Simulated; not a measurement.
Gas-phase electronic energies from the program, PBE0-D4/def2-TZVP geometries. CCSD(T)/CBS is the MP2 limit (def2-TZVPP, def2-QZVPP) plus CCSD(T) − MP2 in def2-TZVPP, frozen cores. Functionals use def2-TZVPP. def2 core potentials past Kr. For Cd outer-core shells are correlated without core-valence functions, which leaves a few kJ/mol of doubt a bond. Each species was taken in one conformer, which may not be the lowest.

`[NH2][Cd][O][SiH3]` + `BOC[SiH3]` → `[SiH3]BOC[SiH3]` + `[NH2][Cd][OH]`  (formal exchange of groups at the Si–O bond)

`[NH2][Cd][O][SiH3]`:

```xyz
9

N    -2.450   -0.188   -1.757
Cd   -0.647   -0.225   -0.898
O     1.091   -0.224    0.009
Si    1.656    0.240    1.455
H    -2.437    0.338   -2.624
H    -2.766   -1.122   -1.997
H     1.016   -0.510    2.578
H     3.123   -0.001    1.518
H     1.414    1.692    1.716
```

`BOC[SiH3]`:

```xyz
11

B    -0.612   -0.727   -1.861
O    -0.410   -0.963   -0.557
C     0.646   -0.346    0.172
Si   -0.057    0.830    1.479
H    -1.540   -1.284   -2.371
H     0.122    0.012   -2.462
H     1.228   -1.137    0.655
H     1.318    0.193   -0.507
H    -0.833    1.904    0.807
H    -0.940    0.089    2.414
H     1.078    1.429    2.232
```

`[SiH3]BOC[SiH3]`:

Z-matrix (Å, degrees):
```
Si
B 1 2.024
H 1 1.488 2 113.3
H 1 1.491 2 110.0 3 -121.5
H 1 1.492 2 109.7 3 121.2
O 2 1.339 1 119.3 3 -3.2
H 2 1.209 1 121.4 3 177.0
C 6 1.426 2 123.9 1 -179.7
Si 8 1.900 6 118.8 2 -2.3
H 8 1.095 6 107.4 2 121.2
H 8 1.095 6 107.2 2 -125.3
H 9 1.484 8 112.4 6 -61.2
H 9 1.489 8 103.5 6 -178.6
H 9 1.484 8 112.8 6 64.0
```

`[NH2][Cd][OH]`:

```xyz
6

N    -0.339    1.049    1.184
Cd    0.225   -0.368   -0.112
O     0.926   -1.863   -1.174
H    -1.344    1.066    1.312
H    -0.076    1.975    0.869
H     0.608   -1.859   -2.079
```

CCSD(T)/CBS gives +31.9 kcal/mol.

Task: Another level gave +30.3 kcal/mol. Which?
A. B2PLYP/def2-TZVPP
B. PBE0/def2-TZVPP
C. CCSD(T)/def2-TZVPP
D. r2SCAN-D4/def2-TZVPP

Result: D. r2SCAN-D4 30.3, CCSD(T)/def2-TZVPP 32.8, PBE0 28.6, B2PLYP 33.7 kcal/mol.

Largest T1 diagnostic among the species: 0.016.

In def2-TZVPP, CCSD(T) changes the Hartree–Fock value by −8.9 kcal/mol (the triples alone add −1.2 kcal/mol) and MP2 changes it by −7.0 kcal/mol. From PBE to PBE0 (25 % exact exchange), in def2-TZVPP and without D4, ΔE moves by +3.2 kcal/mol.

CCSD(T)/CBS has its own doubt, a few kJ/mol and more with outer-core shells, so smaller differences from it don't rank the levels.

Wall times of runs on species here (6 to 14 atoms): PBE0-D4/def2-TZVPP single point (4 runs), 1.4 to 4.7 s each on 2 to 4 threads; r2SCAN-D4/def2-TZVPP single point (4 runs), 2.5 to 7.5 s each on 2 to 4 threads; CCSD(T)/def2-QZVPP single point, 6.5 s on one NVIDIA H100 GPU, with 2 threads; PBE0-D4/def2-TZVP relaxation (4 runs), 10 to 79 s each on 2 to 4 threads; PBE0-D4/def2-TZVP vibrational analysis (3 runs), 39 s to 2.8 min each on 2 to 4 threads; CCSD(T)/def2-TZVPP single point (4 runs), 5 s to 18 min each on 2 to 4 threads, plus one NVIDIA H100 GPU for one of the runs. They ran on various AMD EPYC, Arm Neoverse and Intel Xeon processors. The hosts and some GPUs were shared with other jobs. The program was a development build.
